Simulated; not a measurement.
Reaction (ligand exchange at a B–C bond): `BCSBO` + `NCCN` → `BNCCN` + `CSBO`

Computed with an electronic-structure code on PBE0-D4/def2-TZVP structures; ΔE is electronic, products minus reactants. CBS: MP2 limit from def2 TZ/QZ plus the TZ coupled-cluster correction, frozen cores. Functionals use def2-TZVPP. B3LYP here is the variant with VWN-RPA as its local correlation; programs differ in this. Each species was taken in one conformer, which may not be the lowest. Close contacts that the SMILES don't draw, and that count in the energies: S···B 2.14 Å in `BCSBO`.

```csv
level,ΔE (kJ/mol),difference from CCSD(T)/CBS
PBE-D4,-123.3,7.8
r2SCAN-D4,-127.2,3.9
B3LYP-D4,-141.2,-10.1
ωB97M-V,-133.0,-1.9
B2PLYP,-141.5,-10.4
r2SCAN,-127.7,3.4
PBE0,-129.6,1.5
B3LYP,-146.9,-15.8
SCS-MP2/def2-TZVPP,-137.1,-6.0
CCSD/def2-TZVPP,-138.6,-7.5
HF/def2-QZVPP,-163.3,-32.2
MP2/def2-QZVPP,-128.0,3.1
SCS-MP2/def2-QZVPP,-136.3,-5.2
HF/CBS(def2),-163.3,-32.2
MP2/CBS(def2),-127.2,3.9
CCSD/CBS(def2),-136.6,-5.5
CCSD(T)/CBS,-131.1,0
```

Largest T1 diagnostic among the species: 0.014.

From PBE to PBE0 (25 % exact exchange), in def2-TZVPP and without D4, ΔE moves by −3.0 kJ/mol. The D4 term adds +5.7 kJ/mol with B3LYP and +2.7 kJ/mol with PBE0; it sums over pairs of atoms, weighted by their polarisabilities, and B3LYP, whose exchange is more repulsive, gets the larger term.

CCSD(T)/CBS has its own doubt, a few kJ/mol and more with outer-core shells, so smaller differences from it don't rank the levels.

Wall-clock times of runs on species here (9 to 14 atoms): PBE-D4/def2-TZVPP single point (4 runs), 1.9 to 3 s each; r2SCAN-D4/def2-TZVPP single point (4 runs), 3.6 to 5.5 s each; MP2/def2-QZVPP single point (4 runs), 16 to 40 s each; PBE0-D4/def2-TZVP vibrational analysis (2 runs), 1.7 to 1.8 min each. They ran on 2 to 4 threads of Arm Neoverse V1 or Arm Neoverse V2. The hosts were shared with other jobs. The program was a development build.
